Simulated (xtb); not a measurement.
xtb input:

```bash
xtb mol.xyz --gfn 2 --ohess tight --chrg 0 --uhf 1
```
mol.xyz:
```
9

C      1.25149352    -0.07835898    -0.02435847
C     -0.18853531    -0.00391602     0.13022584
C     -1.28805557     0.50321552     0.49331428
C     -1.37964214    -0.70577638    -0.25014648
H      1.62402518    -1.02407334     0.51884881
H      1.54925784    -0.10046559    -1.06270732
H      1.80033208     0.72028556     0.49113178
H     -1.79386431     1.33223141     0.94760328
H     -1.69006624    -0.70557019    -1.22758630
```

### Question
Predict the final energy.

### Answer
-10.92648 Eh (GFN2-xTB).
